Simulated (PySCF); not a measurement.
CH7GeNOSi, SMILES [OH][Ge@@H]1[NH]C[SiH2]1. Heavy atoms are numbered as in [OH:1][Ge@@H:2]1[NH:3][CH2:4][SiH2:5]1. Hydrogens are named by the atom that carries them.

Coordinates come from a B3LYP-D3(BJ)/def2-SVP optimisation. The structure was generated by enumeration; whether it is a known compound was not checked. Other conformers were not sampled.

The numbers are results of PBE/def2-TZVP in PySCF, not measurements.

ESP charges are fitted to the potential on shells at 1.4 to 2.0 van der Waals radii. Atomic charges (e), one atom of each kind:

```
atom        ESP fit    IAO  Löwdin  meta-Löwdin
----------  -------  -----  ------  -----------
O1 (OH)           …  -0.75   -0.25        -0.72
Ge2 (GeH)      0.47   0.75    0.24         0.66
N3 (NH)           …  -0.62   -0.16        -0.53
C4 (CH2)      -0.01  -0.40   -0.45        -0.32
Si5 (SiH2)     0.08   0.43    0.19         0.33
H on O1        0.39   0.35    0.15         0.33
H on Ge2          …  -0.10   -0.06        -0.07
H on N3        0.30   0.25    0.14         0.22
H on C4           …   0.13    0.12         0.11
H on Si5          …  -0.09   -0.03        -0.06
```

Problem. Complete the blanks. (An estimate is asked for; the answer gives what the named calculation found.)

Solution. 
- O1 (OH), ESP fit: -0.63
- N3 (NH), ESP fit: -0.57
- H on Ge2, ESP fit: -0.09
- H on C4, ESP fit: 0.07
- H on Si5, ESP fit: -0.01
